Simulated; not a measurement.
The same ligand exchange along the group Al, Ga, In.

Isolated molecules relaxed with PBE0-D4/def2-TZVP; ΔE leaves out vibrations. CBS: MP2 limit from def2 TZ/QZ plus the TZ coupled-cluster correction, frozen cores. This one scheme is used for every species. Functionals use def2-TZVPP. Elements past krypton have def2 core potentials. For Br, Ga, In outer-core shells are correlated without core-valence functions, which leaves a few kJ/mol of doubt a bond. Scalar relativity is left out up to krypton.

| reaction | revPBE-D4 (kJ/mol) | CCSD(T)/CBS(def2) (kJ/mol) |
| --- | --- | --- |
| `[CH3][Al]([Br])[Br]` + HCl → `[Cl][Al]([Br])[Br]` + CH₄ | -146 | -151 |
| `[CH3][Ga]([Br])[Br]` + HCl → `[Cl][Ga]([Br])[Br]` + CH₄ | -107 | -105 |
| `[CH3][In]([Br])[Br]` + HCl → `[Cl][In]([Br])[Br]` + CH₄ | -112 | -113 |

Largest T1 diagnostic: 0.010, for `[Cl][In]([Br])[Br]`.

Wall-clock times of runs on species here: PBE0-D4/def2-TZVP vibrational analysis (8 runs), 1.5 s to 5 min each. They ran on 2 to 4 threads of AMD EPYC 7R13 or AMD EPYC 9R45 (where recorded), plus one NVIDIA H100 GPU for one of the runs. Some shared hosts and GPUs; development build.
